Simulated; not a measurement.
Reactions of FH5O4Si2 (`O[SiH](F)[Si](O)(O)O`).

Computed with an electronic-structure code on PBE0-D4/def2-TZVP structures; ΔE is electronic, products minus reactants. CBS: MP2 limit from def2 TZ/QZ plus the TZ coupled-cluster correction, frozen cores. This one scheme is used for every species. Functionals use def2-TZVPP. Elements past krypton have def2 core potentials. For I, Se outer-core shells are correlated without core-valence functions, which leaves a few kJ/mol of doubt a bond. Scalar relativity is left out up to krypton. One conformer a species, not always the lowest.

```csv
reaction,B2PLYP (kJ/mol),r2SCAN-D4 (kJ/mol),PBE-D4 (kJ/mol)
`O[SiH](F)[Si](O)(O)O` + `C=CS[SiH3]` → `C=CS[Si](O)(O)O` + `O[SiH](F)[SiH3]`,-14,-22,-19
`O[SiH](F)[Si](O)(O)O` + `C[SeH]` → `C[Se][SiH](O)F` + `O[SiH](O)O`,-88,-88,-76
`O[SiH](F)[Si](O)(O)O` + `C=C[SiH](O)O[SiH2]O` → `O[SiH2]O[Si](O)(O)O` + `C=C[Si@@H](O)[Si@@H](O)F`,-10,-12,-8
`O[SiH](F)[Si](O)(O)O` + `SS[SiH2]Cl` → `O[SiH](F)S[SiH2]Cl` + `O[Si](O)(O)S`,-196,-203,-179
`O[SiH](F)[Si](O)(O)O` + `C=COCC` → `C=CO[Si](O)(O)O` + `CC[SiH](O)F`,-193,-192,-166
`O[SiH](F)[Si](O)(O)O` + `CO[SiH](C)O` → `CO[SiH](C)O[Si](O)(O)O` + `O[SiH2]F`,-162,-157,-130
`O[SiH](F)[Si](O)(O)O` + HCl → `O[Si](O)(O)Cl` + `O[SiH2]F`,-131,-129,-109
`O[SiH](F)[Si](O)(O)O` + `O[SiH](O)O[SiH](O)Cl` → `O[SiH](O)O[SiH](O)F` + `O[SiH](Cl)[Si](O)(O)O`,-11,-12,-10
`O[SiH](F)[Si](O)(O)O` + `F[SiH2][SeH]` → `O[SiH](F)[SiH2]F` + `O[Si](O)(O)[SeH]`,6,4,6
`O[SiH](F)[Si](O)(O)O` + `FI` → `O[SiH](F)I` + `O[Si](O)(O)F`,-427,-429,-388
```

Problem. Give the CCSD(T)/CBS values in the same order. (Estimate.)

Solution. The calculation gave: -18, -91, -10, -201, -198, -163, -128, -11, 6, -430 kJ/mol.

Largest T1 diagnostic: 0.013, for `O[SiH](F)[SiH3]`.

Wall-clock times of runs on species here (2 to 19 atoms): PBE-D4/def2-TZVPP single point (30 runs), 0.25 to 15 s each on 2 to 6 threads, plus one NVIDIA H100 GPU for 12 of the runs; PBE0-D4/def2-TZVP vibrational analysis (17 runs), 1.5 s to 5 min each on 2 to 4 threads. They ran on various AMD EPYC, Arm Neoverse and Intel Xeon processors (where recorded). Some hosts and some GPUs were shared, so the times are rough. The program was a development build.
